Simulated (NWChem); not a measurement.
Species: GaH₃SF₂; SMILES of its parts S.[F][GaH][F]

```xyz
7

Ga    -0.3588     0.6321     0.0000
H     -1.8605     1.0035     0.0000
F      0.6472     0.7656     1.4476
F      0.6472     0.7656    -1.4476
S     -0.0259    -1.9371     0.0000
H      0.8732    -1.6938     0.9830
H      0.8732    -1.6938    -0.9830
```
Atoms are numbered in this order, from 1.

All runs: NWChem. Medium grid unless said otherwise, to which SCAN and Minnesota functionals are sensitive. The geometry was optimised at PBE0/def2-SVP. Total energies of different functionals are on different scales.

```tsv
level	energy (Ha)	highest occupied level (eV)	orbital gap (eV)	dipole (D)
B3LYP/def2-SVP	-2524.1637	___	___	3.26
PBE/def2-SVP	-2523.4368	-7.40	6.28	3.16
N12/def2-SVP	-2524.9875	-7.38	6.38	3.23
SCAN/def2-SVP	-2524.2478	-7.86	6.98	3.18
OLYP/def2-SVP	-2524.5970	-7.31	6.28	3.18
LC-BLYP (range parameter 0.33 per bohr)/def2-SVP	-2523.2921	-11.07	13.21	3.19
r2SCAN0/def2-SVP	-2523.9234	-9.24	9.29	3.23
PW6B95/def2-SVP	-2525.5785	-9.05	8.99	3.25
TPSS/def2-SVP	-2524.1294	-7.59	6.62	3.15
```

Problem. Some entries are withheld; supply them.

Solution. 
- B3LYP/def2-SVP, highest occupied level (eV): -8.66
- B3LYP/def2-SVP, orbital gap (eV): 8.31
